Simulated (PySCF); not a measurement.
PySCF input (M06-2X/def2-TZVPD):

```python
from pyscf import gto, scf, dft

mol = gto.M(
    atom='''
    In    0.00159931    0.17590734   -0.07020517
    F    -1.01139460   -1.50660082    0.36526912
    F     0.01735285    1.90863551   -0.76174243
    F     0.98533441   -1.35975244    0.77870148
    ''',
    basis='def2-tzvpd',
    ecp='def2-tzvp',
    charge=1,
    spin=1,
    verbose=4,
)

mf = dft.UKS(mol, xc='m062x').density_fit(auxbasis='def2-universal-jkfit')
mf.grids.level = 4
mf.conv_tol = 1e-9
mf.max_cycle = 100
mf.max_memory = 1500
mf.kernel()
if not mf.converged:
    mf = mf.newton()
    mf.kernel(mf.make_rdm1())
for _ in range(2):
    mo, _, stable, _ = mf.stability(return_status=True)
    if stable:
        break
    mf.kernel(mf.make_rdm1(mo, mf.mo_occ))
mf.analyze()
```

Output:

```
ECP def2-tzvp not found for  F
PySCF version 2.14.0

[INPUT] verbose = 4
[INPUT] num. atoms = 4
[INPUT] num. electrons = 47
[INPUT] charge = 1
[INPUT] spin (= nelec alpha-beta = 2S) = 1
[INPUT] symmetry False subgroup None
[INPUT] Mole.unit = angstrom
[INPUT] Symbol           X                Y                Z      unit          X                Y                Z       unit  Magmom
[INPUT]  1 In     0.001599310000   0.175907340000  -0.070205170000 AA    0.003022257888   0.332416695901  -0.132668543829 Bohr   0.0
[INPUT]  2 F     -1.011394600000  -1.506600820000   0.365269120000 AA   -1.911258797864  -2.847062928845   0.690258598561 Bohr   0.0
[INPUT]  3 F      0.017352850000   1.908635510000  -0.761742430000 AA    0.032792133981   3.606798385520  -1.439484570161 Bohr   0.0
[INPUT]  4 F      0.985334410000  -1.359752440000   0.778701480000 AA    1.862012176010  -2.569559708809   1.471532529993 Bohr   0.0

nuclear repulsion = 196.928021945667
number of shells = 60
number of NR pGTOs = 262
number of NR cGTOs = 176
basis = def2-tzvpd
ecp = def2-tzvp

******** <class 'pyscf.df.df_jk.DFUKS'> ********
method = DFUKS
initial guess = minao
damping factor = 0
level_shift factor = 0
DIIS = <class 'pyscf.scf.diis.CDIIS'>
diis_start_cycle = 1
diis_space = 8
diis_damp = 0
SCF conv_tol = 1e-09
SCF conv_tol_grad = None
SCF max_cycles = 100
direct_scf = False
number electrons alpha = 24  beta = 23
XC library pyscf.dft.libxc version 7.1.2
    S. Lehtola, C. Steigemann, M. J. T. Oliveira, and M. A. L. Marques,  SoftwareX 7, 1–5 (2018)
XC functionals = m062x
    Y. Zhao and D. G. Truhlar,  Theor. Chem. Acc. 120, 215 (2008)
    Y. Zhao and D. G. Truhlar,  Theor. Chem. Acc. 120, 215 (2008)
radial grids:
    Treutler-Ahlrichs [JCP 102, 346 (1995); DOI:10.1063/1.469408] (M4) radial grids

becke partition: Becke, JCP 88, 2547 (1988); DOI:10.1063/1.454033
pruning grids: <function nwchem_prune>
grids dens level: 4
symmetrized grids: False
atomic radii adjust function: <function treutler_atomic_radii_adjust>
small_rho_cutoff = 0
Set gradient conv threshold to 3.16228e-05
tot grids = 118640
******** <class 'pyscf.df.df.DF'> ********
auxbasis = def2-universal-jkfit
init E= -456.598042513436
  alpha nocc = 24  HOMO = -0.769059435751327  LUMO = -0.620467642390388
  beta  nocc = 23  HOMO = -0.821673173641617  LUMO = -0.76905943575132

WARN: HOMO -0.769059435751327 >= LUMO -0.76905943575132
[...]
  beta  nocc = 23  HOMO = -0.727960595715798  LUMO = -0.449926441909575
  HOMO = -0.727960595716  LUMO = -0.44992644191  gap/eV = 7.56569
Extra cycle  E= -489.224186705915  delta_E= -1.93e-10  |g|= 2.87e-05  |ddm|= 4.78e-05
converged SCF energy = -489.224186705915  <S^2> = 0.76509242  2S+1 = 2.0150359
uhf_internal: lowest eigs of H = [0.09930648 0.1233101  0.17825719]
<class 'pyscf.df.df_jk.DFUKS'> wavefunction is stable in the internal stability analysis
**** SCF Summaries ****
Total Energy =                        -489.224186705915145
Nuclear Repulsion Energy =             196.928021945666615
One-electron Energy =                -1133.271299458406929
Two-electron Energy =                  447.119090806825227
Two-electron Coulomb Energy =          494.787630115433160
DFT Exchange-Correlation Energy =      -47.668539308607947
HOMO-LUMO gap [eV] =                     7.565694685965183
**** MO energy ****
                             alpha | beta                alpha | beta
MO #1   energy= -25.5508316593368  | -25.5348946284392  occ= 1 | 1
MO #2   energy= -25.5507489455225  | -25.5348179638502  occ= 1 | 1
MO #3   energy= -25.4730407810575  | -25.4732433117339  occ= 1 | 1
MO #4   energy= -5.22865494000334  | -5.22887469541042  occ= 1 | 1
MO #5   energy= -3.61193941078542  | -3.61207213800242  occ= 1 | 1
MO #6   energy= -3.60730734050907  | -3.60740190410094  occ= 1 | 1
MO #7   energy= -3.59722112530909  | -3.59733649627448  occ= 1 | 1
MO #8   energy= -1.62330767236011  | -1.57802596442632  occ= 1 | 1
MO #9   energy= -1.58234981828294  | -1.53773298652287  occ= 1 | 1
MO #10  energy= -1.53783124133938  | -1.52898211322822  occ= 1 | 1
MO #11  energy= -1.22952101497091  | -1.22973287426513  occ= 1 | 1
MO #12  energy= -1.22951070851481  | -1.22962422694029  occ= 1 | 1
MO #13  energy= -1.22299153128119  | -1.22317555690037  occ= 1 | 1
MO #14  energy= -1.21870512725382  | -1.21671757823808  occ= 1 | 1
MO #15  energy= -1.21124523874524  | -1.20972520495712  occ= 1 | 1
MO #16  energy= -0.899117269859413 | -0.836560460909968 occ= 1 | 1
MO #17  energy= -0.847849874992733 | -0.792026780621742 occ= 1 | 1
MO #18  energy= -0.816121714117236 | -0.771342797478327 occ= 1 | 1
MO #19  energy= -0.796376712176808 | -0.767094390419468 occ= 1 | 1
MO #20  energy= -0.788234912719394 | -0.757498890096266 occ= 1 | 1
MO #21  energy= -0.784744074235717 | -0.739353780007817 occ= 1 | 1
MO #22  energy= -0.766564216754619 | -0.734067456738652 occ= 1 | 1
MO #23  energy= -0.739439276724981 | -0.727960595715798 occ= 1 | 1
MO #24  energy= -0.736629346284647 | -0.449926441909575 occ= 1 | 0
MO #25  energy= -0.352802820550327 | -0.347230525899899 occ= 0 | 0
MO #26  energy= -0.265958222845892 | -0.264359693141696 occ= 0 | 0
MO #27  energy= -0.230247459500852 | -0.227855873090121 occ= 0 | 0
MO #28  energy= -0.125362751159061 | -0.124084952087353 occ= 0 | 0
MO #29  energy= -0.123745826824154 | -0.122864427418511 occ= 0 | 0
MO #30  energy= -0.0945883599400952 | -0.0943306063953208 occ= 0 | 0
MO #31  energy= -0.09293038424474  | -0.0926916439769385 occ= 0 | 0
MO #32  energy= -0.0818305659729354 | -0.0839487919574847 occ= 0 | 0
MO #33  energy= -0.0763519926531487 | -0.076007244160934 occ= 0 | 0
MO #34  energy= -0.0731379240127852 | -0.0729447020433067 occ= 0 | 0
MO #35  energy= -0.0650724762652806 | -0.0652298992578582 occ= 0 | 0
MO #36  energy= -0.0621891740803772 | -0.0627113636647091 occ= 0 | 0
MO #37  energy= -0.0131166987423096 | -0.0119150320936643 occ= 0 | 0
MO #38  energy= 0.00881184355028299 | 0.00772585245306439 occ= 0 | 0
MO #39  energy= 0.019690249295092  | 0.0213474042358717 occ= 0 | 0
MO #40  energy= 0.0268592887795795 | 0.0268919984980998 occ= 0 | 0
MO #41  energy= 0.0268675101605779 | 0.0283162770948144 occ= 0 | 0
MO #42  energy= 0.0356455205625924 | 0.0350014917829141 occ= 0 | 0
MO #43  energy= 0.0496938849307655 | 0.0492564760893176 occ= 0 | 0
MO #44  energy= 0.0505441016700837 | 0.0516533189961962 occ= 0 | 0
MO #45  energy= 0.0610674588789409 | 0.0623930552763219 occ= 0 | 0
MO #46  energy= 0.0616763954940233 | 0.0634219056267978 occ= 0 | 0
MO #47  energy= 0.0692982017517572 | 0.071909696892146  occ= 0 | 0
MO #48  energy= 0.0818439650795901 | 0.0810598982571872 occ= 0 | 0
MO #49  energy= 0.0820980541708659 | 0.0840081477446917 occ= 0 | 0
MO #50  energy= 0.114798382756779  | 0.116251506730102  occ= 0 | 0
MO #51  energy= 0.140048890454152  | 0.143715444032927  occ= 0 | 0
MO #52  energy= 0.16227358144248   | 0.163838575262435  occ= 0 | 0
MO #53  energy= 0.179117646042925  | 0.18208304080995   occ= 0 | 0
MO #54  energy= 0.22844970313222   | 0.22967922934685   occ= 0 | 0
MO #55  energy= 0.257467226648751  | 0.259054182889985  occ= 0 | 0
MO #56  energy= 0.263913246511819  | 0.26597851002718   occ= 0 | 0
MO #57  energy= 0.278041956714902  | 0.281892940651026  occ= 0 | 0
MO #58  energy= 0.302201414806147  | 0.302529270465737  occ= 0 | 0
MO #59  energy= 0.324103923901025  | 0.326057609132523  occ= 0 | 0
MO #60  energy= 0.356570860088945  | 0.360263840721758  occ= 0 | 0
MO #61  energy= 0.366446055905037  | 0.36891790985686   occ= 0 | 0
MO #62  energy= 0.37523320246572   | 0.37528041521757   occ= 0 | 0
MO #63  energy= 0.436943938284361  | 0.439419413023882  occ= 0 | 0
MO #64  energy= 0.438668221501015  | 0.439433804612547  occ= 0 | 0
MO #65  energy= 0.478976873941386  | 0.479352561463629  occ= 0 | 0
MO #66  energy= 0.479367160831871  | 0.480449900462389  occ= 0 | 0
MO #67  energy= 0.493837615220091  | 0.490227490201604  occ= 0 | 0
MO #68  energy= 0.506937261977788  | 0.502884375326222  occ= 0 | 0
MO #69  energy= 0.507489598738618  | 0.504072161074441  occ= 0 | 0
MO #70  energy= 0.5165857717857    | 0.518140697914911  occ= 0 | 0
MO #71  energy= 0.539520228965195  | 0.539361125462022  occ= 0 | 0
MO #72  energy= 0.554209371725031  | 0.567683939481555  occ= 0 | 0
MO #73  energy= 0.570353168979383  | 0.571962351520416  occ= 0 | 0
MO #74  energy= 0.575831376701216  | 0.576010819892827  occ= 0 | 0
MO #75  energy= 0.589003840709425  | 0.592287155821158  occ= 0 | 0
MO #76  energy= 0.614204403314931  | 0.618550105603011  occ= 0 | 0
MO #77  energy= 0.63987523331644   | 0.639083420122184  occ= 0 | 0
MO #78  energy= 0.661081409932824  | 0.665187473970635  occ= 0 | 0
MO #79  energy= 0.669329121936569  | 0.672937241053312  occ= 0 | 0
MO #80  energy= 0.723400467432386  | 0.727185694015253  occ= 0 | 0
MO #81  energy= 0.730897566612401  | 0.732676046608106  occ= 0 | 0
MO #82  energy= 0.74290578311919   | 0.744127341765103  occ= 0 | 0
MO #83  energy= 0.778459136130087  | 0.782043538986622  occ= 0 | 0
MO #84  energy= 0.798049098818341  | 0.799995467227698  occ= 0 | 0
MO #85  energy= 0.862809327504757  | 0.862889718156136  occ= 0 | 0
MO #86  energy= 0.866304680663638  | 0.865483079174168  occ= 0 | 0
MO #87  energy= 0.898982240051759  | 0.905535225297198  occ= 0 | 0
MO #88  energy= 0.90851538573334   | 0.910990512735222  occ= 0 | 0
MO #89  energy= 0.908706819317645  | 0.912858295086395  occ= 0 | 0
MO #90  energy= 0.935013409746891  | 0.936401157784357  occ= 0 | 0
MO #91  energy= 0.963201442226545  | 0.967012328982012  occ= 0 | 0
MO #92  energy= 1.01868503568868   | 1.0186430462357    occ= 0 | 0
MO #93  energy= 1.03334957165126   | 1.03860718808986   occ= 0 | 0
MO #94  energy= 1.12264977272249   | 1.12346723481102   occ= 0 | 0
MO #95  energy= 1.1851352783663    | 1.19227654118863   occ= 0 | 0
MO #96  energy= 1.22638476227462   | 1.22572935733806   occ= 0 | 0
MO #97  energy= 1.37937072269114   | 1.3842392974089    occ= 0 | 0
MO #98  energy= 1.91410392847204   | 1.91381937573881   occ= 0 | 0
MO #99  energy= 1.92733281966652   | 1.92743787161145   occ= 0 | 0
MO #100 energy= 1.94134540706242   | 1.94772252433609   occ= 0 | 0
MO #101 energy= 1.97935835803838   | 1.98155228114741   occ= 0 | 0
MO #102 energy= 2.00615978450611   | 2.00724877143125   occ= 0 | 0
MO #103 energy= 2.0293972965572    | 2.04294559225263   occ= 0 | 0
MO #104 energy= 2.06278758834563   | 2.06917012995669   occ= 0 | 0
[...]
```
